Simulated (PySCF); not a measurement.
A ladder of Hamiltonians for Rf⁸⁶⁺ (rutherfordium, charge +86)

Occupied: 1s1/2, 2s1/2, 2p1/2, 2p3/2, 3s1/2, 3p1/2, 3p3/2. Hartree-Fock calculated with PySCF 2.14 in an uncontracted even-tempered set (19 s from 17 bohr⁻², ratio 2.3; 17 p from 20 bohr⁻², ratio 2.3), Gaussian nucleus throughout. NR is non-relativistic, sf-X2C the spin-free one-electron X2C Hamiltonian, X2C adds the bare one-electron spin-orbit term, X2C-SNSO screens it by Boettger's factors, DC is four-component Dirac-Coulomb, and the Gaunt term is added at first order (total energies over the DC spinors, levels after relaxing the spinors in that mean field). QED terms are absent. Levels marked empty are virtual spinors of this ion; the basis has s and p functions only, so 3d, which can lie below the n = 4 levels, is absent.

```csv
Hamiltonian,E (hartree),E − E(DC) (hartree),CPU seconds
NR,-24622.4688,4130.1958,0.82
sf-X2C,-28529.4892,223.1754,0.64
X2C,-28735.2892,17.3754,0.64
X2C-SNSO,-28725.8282,26.8364,0.64
DC,-28752.6646,0.0000,36
DC+Gaunt,-28698.1201,54.5445,60
```

| level (eV) | NR | sf-X2C | X2C | X2C-SNSO | DC | DC+Gaunt |
| --- | --- | --- | --- | --- | --- | --- |
| 1s1/2 | -138298.0 | -166221.3 | -166046.4 | -166054.5 | -166376.3 | -165559.8 |
| 2s1/2 | -31021.0 | -39259.9 | -39207.6 | -39209.9 | -39269.3 | -39163.2 |
| 2p1/2 | -30412.7 | -32752.1 | -38443.0 | -38282.2 | -38344.5 | -38174.7 |
| 2p3/2 | -30412.7 | -32752.1 | -30971.1 | -31002.4 | -31037.6 | -30942.7 |
| 3s1/2 | -12833.5 | -15370.4 | -15355.1 | -15355.8 | -15370.7 | -15343.7 |
| 3p1/2 | -12567.1 | -13505.7 | -15018.6 | -14977.2 | -14994.1 | -14951.7 |
| 3p3/2 | -12567.1 | -13505.7 | -13010.8 | -13019.5 | -13028.1 | -13003.2 |
| 4s1/2 (empty) | -6838.5 | -7868.3 | -7864.3 | -7864.5 | -7869.8 | -7859.2 |
| 4p1/2 (empty) | -6729.7 | -7156.0 | -7731.8 | -7716.2 | -7722.7 | -7706.6 |
| 4p3/2 (empty) | -6729.7 | -7156.0 | -6964.9 | -6968.3 | -6971.3 | -6961.7 |

```json
{"interval (eV)": "2p3/2 − 2p1/2", "sf-X2C": "-3.712e-11", "X2C": "7472", "X2C-SNSO": "7280", "DC": "7307", "DC+Gaunt": "7232"}
{"interval (eV)": "3p3/2 − 3p1/2", "sf-X2C": "-2.729e-09", "X2C": "2008", "X2C-SNSO": "1958", "DC": "1966", "DC+Gaunt": "1948"}
{"interval (eV)": "4p3/2 − 4p1/2", "sf-X2C": "-3.946e-09", "X2C": "766.9", "X2C-SNSO": "747.9", "DC": "751.4", "DC+Gaunt": "744.9"}
```

Weight of the small component: 1s1/2 0.171, 2s1/2 0.0419, 2p1/2 0.0420, 2p3/2 0.0338, 3s1/2 0.0161, 3p1/2 0.0160, 3p3/2 0.0137, 4s1/2 0.00804, 4p1/2 0.00799, 4p3/2 0.00708.

Koopmans' value for the highest occupied level at DC+Gaunt: 13003.2 eV, against an ionisation energy of 13010 ± 240 eV (theoretical estimate listed by NIST; NIST Atomic Spectra Database, ionization energies); the former lacks relaxation, correlation, QED and recoil.

The whole ladder took 110 s of wall time on 1 thread of Neoverse-N1 (shared host), launched as `OMP_NUM_THREADS=1 python relrun2.py TASK.json OUT` (a driver that calls PySCF for each Hamiltonian).
